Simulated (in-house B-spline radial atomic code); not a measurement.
Inner levels of rutherfordium as electrons are removed. A shift is the extra binding of the orbital against the neutral atom ([Rn] 5f14 6d2 7s2). Computed with an all-electron radial atomic-structure program (B-spline basis): non-relativistic Hartree-Fock, average of the configuration, point nuclei.

This level leaves out relativity, spin-orbit splitting included, which matters for heavy ions.

```tsv
ion	configuration	shift of 2s (eV)	shift of 3d (eV)	shift of 3s (eV)	radius of 2s (bohr)	radius of 3d (bohr)	radius of 3s (bohr)	Σ<r²> (bohr²)	change of density at nucleus (bohr⁻³)
Rf67+	[Kr] 4d1	4139.23	3990.34	3920.66	0.060406	0.11895	0.14598	1.137	1029.23
Rf68+	[Ar] 3d10 4s2 4p6	4262.12	4102.55	4028.64	0.060396	0.11881	0.14583	1.0538	1160.04
Rf69+	[Ar] 3d10 4s2 4p5	4379.66	4210.45	4132.35	0.060385	0.11869	0.1457	0.96456	1296.84
Rf70+	[Ar] 3d10 4s2 4p4	4497.97	4319	4236.64	0.060373	0.11858	0.14557	0.8765	1435.12
Rf71+	[Ar] 3d10 4s2 4p3	4617.08	4428.19	4341.51	0.060361	0.11846	0.14544	0.78959	1574.9
Rf72+	[Ar] 3d10 4s2 4p2	4736.97	4538.02	4446.96	0.060349	0.11834	0.14531	0.7038	1716.17
Rf73+	[Ar] 3d10 4s2 4p1	?	?	?	?	?	?	?	?
Rf74+	[Ar] 3d10 4s2	4979.09	4759.6	4659.58	0.060324	0.11809	0.14505	0.5355	2003.22
Rf75+	[Ar] 3d10 4s1	5095.8	4868.92	4761.88	0.060321	0.11798	0.14506	0.44988	-1602.47
Rf76+	[Ar] 3d10	5213.19	4978.83	4864.69	0.060316	0.11786	0.14497	0.36527	-5264.31
Rf77+	[Ar] 3d9	5448.42	5174.83	5035.77	0.060275	0.11728	0.14447	0.34636	-4988.98
Rf78+	[Ar] 3d8	5685.49	5372.31	5207.92	0.060233	0.11671	0.14397	0.32781	-4710.19
Rf79+	[Ar] 3d7	?	?	?	?	?	?	?	?
Rf80+	[Ar] 3d6	6165.14	5771.67	5555.43	0.060148	0.11557	0.14298	0.29178	-4142.39
Rf81+	[Ar] 3d5	6407.7	5973.54	5730.78	0.060104	0.11502	0.14249	0.27429	-3853.36
Rf82+	[Ar] 3d4	?	?	?	?	?	?	?	?
Rf83+	[Ar] 3d3	6898.27	6381.68	6084.66	0.060015	0.11392	0.14151	0.2403	-3264.98
```

Question: Fill in the row of Rf73+.

Answer: shift of 2s (eV): 4857.64; shift of 3d (eV): 4648.49; shift of 3s (eV): 4552.98; radius of 2s (bohr): 0.060337; radius of 3d (bohr): 0.11821; radius of 3s (bohr): 0.14518; Σ<r²> (bohr²): 0.61911; change of density at nucleus (bohr⁻³): 1858.95.

Question: Fill in the row of Rf79+.

Answer: shift of 2s (eV): 5924.4; shift of 3d (eV): 5571.25; shift of 3s (eV): 5381.14; radius of 2s (bohr): 0.060191; radius of 3d (bohr): 0.11614; radius of 3s (bohr): 0.14347; Σ<r²> (bohr²): 0.30962; change of density at nucleus (bohr⁻³): -4428.02.

Question: Fill in the row of Rf82+.

Answer: shift of 2s (eV): 6652.08; shift of 3d (eV): 6176.88; shift of 3s (eV): 5907.19; radius of 2s (bohr): 0.06006; radius of 3d (bohr): 0.11447; radius of 3s (bohr): 0.142; Σ<r²> (bohr²): 0.25713; change of density at nucleus (bohr⁻³): -3560.89.

Time and hardware: 18 timed runs behind this took 0.03 to 0.14 s of wall time each (median 0.05 s), on one thread (processor not recorded).
